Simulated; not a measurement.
Neutral polonium, configuration [Hg] 6p4 (the NIST ground configuration).

All-electron calculation, scalar-relativistic Kohn-Sham, PBEsol, spin-unpolarised, spherical densities, finite nucleus; Fermi nuclear charge, rms radius 5.5628 fm. Program: a radial shooting solver on a logarithmic mesh with Libxc functionals.

Energy parts (hartree):
| part | energy |
|---|---|
| total | -22179.6344 |
| kinetic | 25225.2791 |
| electron-nucleus | -55495.7044 |
| Hartree | 8487.7019 |
| exchange-correlation | -396.9111 |

Orbitals (lengths in bohr, moments of r in powers of bohr; r(max) is where P^2 peaks; r(90%) holds 90 % of the orbital's charge):
orbital  occ.  eigenvalue (hartree)    r(max)  r(90%)      <r>      <r^2>
1s          2             -3424.267  0.009484  0.0285  0.01554  0.0003358
2s          2             -618.0964   0.05527   0.102  0.06541   0.005077
2p          6             -527.5465   0.04623  0.0975  0.05968   0.004360
3s          2             -150.0108    0.1559   0.248   0.1688    0.03260
3p          6             -124.2181    0.1565   0.256   0.1711    0.03397
3d         10             -98.63735    0.1275   0.240   0.1551    0.02815
4s          2             -34.87124    0.3497   0.530   0.3703     0.1547
4p          6             -26.41714    0.3697   0.572   0.3955     0.1777
4d         10             -16.85929    0.3749   0.616   0.4144     0.1980
4f         14              -6.36462    0.3344   0.677   0.4290     0.2191
5s          2              -6.31185    0.7529    1.15   0.8093     0.7331
5p          6              -3.90120    0.8392    1.32   0.9207     0.9545
5d         10              -1.22054    0.9977    1.76    1.175      1.593
6s          2              -0.62295     1.786    2.99    2.055      4.769
6p          4              -0.20768     2.300    4.24    2.813      9.127

The highest occupied level is 6p at -5.651 eV. Summed over all electrons, <r^2> = 76.17 bohr^2, which gives a Langevin (diamagnetic) susceptibility term of -60.3 x 10^-6 cm^3/mol. For comparison, the ionisation energy in NIST's Atomic Spectra Database is 8.418 eV (measured). In exact Kohn-Sham theory the highest level is minus the ionisation energy, but local and semilocal functionals leave it too shallow, through self-interaction and a potential that decays too fast; potentials with the right tail come closer. The electron density at the nucleus is 3.483e+06 e/bohr^3 (large components only). The density falls to 0.001 e/bohr^3 at r = 4.72 bohr.

Beside tabulated values, note that spin-unpolarised runs miss the spin-polarisation part of the exchange energy of open shells, and scalar-relativistic runs lack spin-orbit coupling.

Timing: the calculation behind this took 0.17 s of wall time on one thread (processor not recorded).
